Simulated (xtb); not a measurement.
xtb input (GFN1-xTB):

```bash
xtb mol.xyz --gfn 1 --opt tight --chrg 0 --uhf 0
```
mol.xyz:
```
2

Au    -0.00000000    -0.00000000    -1.27682546
Au     0.00000000     0.00000000     1.27682546
```

End of the output:

```
         :::::::::::::::::::::::::::::::::::::::::::::::::::::
         ::                     SUMMARY                     ::
         :::::::::::::::::::::::::::::::::::::::::::::::::::::
         :: total energy              -7.902125420093 Eh    ::
         :: gradient norm              0.000003393394 Eh/a0 ::
         :: HOMO-LUMO gap              1.798799549314 eV    ::
         ::.................................................::
         :: SCC energy                -7.904128365851 Eh    ::
         :: -> electrostatic           0.048935612270 Eh    ::
         :: repulsion energy           0.002455593101 Eh    ::
         :: dispersion energy         -0.000452647342 Eh    ::
         :: halogen bond corr.         0.000000000000 Eh    ::
         :: add. restraining           0.000000000000 Eh    ::
         :: total charge              -0.000000000000 e     ::
         :::::::::::::::::::::::::::::::::::::::::::::::::::::

           -------------------------------------------------
          |                Property Printout                |
           -------------------------------------------------

    * Orbital Energies and Occupations

         #    Occupation            Energy/Eh            Energy/eV
      -------------------------------------------------------------
         1        2.0000           -0.4886967             -13.2981
         2        2.0000           -0.4700559             -12.7909
         3        2.0000           -0.4700559             -12.7909
         4        2.0000           -0.4538848             -12.3508
         5        2.0000           -0.4538848             -12.3508
         6        2.0000           -0.4488408             -12.2136
         7        2.0000           -0.4488408             -12.2136
         8        2.0000           -0.4336364             -11.7998
         9        2.0000           -0.4336364             -11.7998
        10        2.0000           -0.4197457             -11.4219
        11        2.0000           -0.4183517             -11.3839 (HOMO)
        12                         -0.3522470              -9.5851 (LUMO)
        13                         -0.2845235              -7.7423
        14                         -0.2845235              -7.7423
        15                         -0.2223758              -6.0512
        16                         -0.1196779              -3.2566
        17                         -0.1196779              -3.2566
        18                          1.0241448              27.8684
      -------------------------------------------------------------
                  HL-Gap            0.0661047 Eh            1.7988 eV
             Fermi-level           -0.3852993 Eh          -10.4845 eV

  Mulliken/CM5 charges         n(s)   n(p)   n(d)
     1Au   -0.00000 -0.00000   0.981  0.169  9.850
     2Au    0.00000  0.00000   0.981  0.169  9.850

Wiberg/Mayer (AO) data.
largest (>0.10) Wiberg bond orders for each atom

 ---------------------------------------------------------------------------
     #   Z sym  total        # sym  WBO       # sym  WBO       # sym  WBO
 ---------------------------------------------------------------------------
     1  79 Au   1.259 --     2 Au   1.259
     2  79 Au   1.259 --     1 Au   1.259
 ---------------------------------------------------------------------------

Topologies differ in total number of bonds
Writing topology from bond orders to xtbtopo.mol

 dipole moment from electron density (au)
     X       Y       Z
   0.0000  -0.0000   0.0000  total (Debye):    0.000

           -------------------------------------------------
          |                Geometry Summary                 |
           -------------------------------------------------

      molecular mass/u    :      393.9331376
   center of mass at/Å    :        0.0000000       0.0000000       0.0000000
  moments of inertia/u·Å² :       -0.4305295E-48   0.6106999E+03   0.6106999E+03
rotational constants/cm⁻¹ :       -0.3915558E+50   0.2760379E-01   0.2760379E-01
Note: The following floating-point exceptions are signalling: IEEE_DENORMAL
normal termination of xtb

 * 1 selected distances

     #   Z          #   Z                                           value/Å
     0   0          0   0                                         0.0000000 (max)

 * 0 distinct bonds (by element types)

   Z      Z             #   av. dist./Å        max./Å        min./Å

optimized geometry written to: xtbopt.xyz

           -------------------------------------------------
          | TOTAL ENERGY               -7.902125420093 Eh   |
          | GRADIENT NORM               0.000003393394 Eh/α |
          | HOMO-LUMO GAP               1.798799549314 eV   |
           -------------------------------------------------

------------------------------------------------------------------------
------------------------------------------------------------------------
 total:
 SCF:
 ANC optimizer:
```
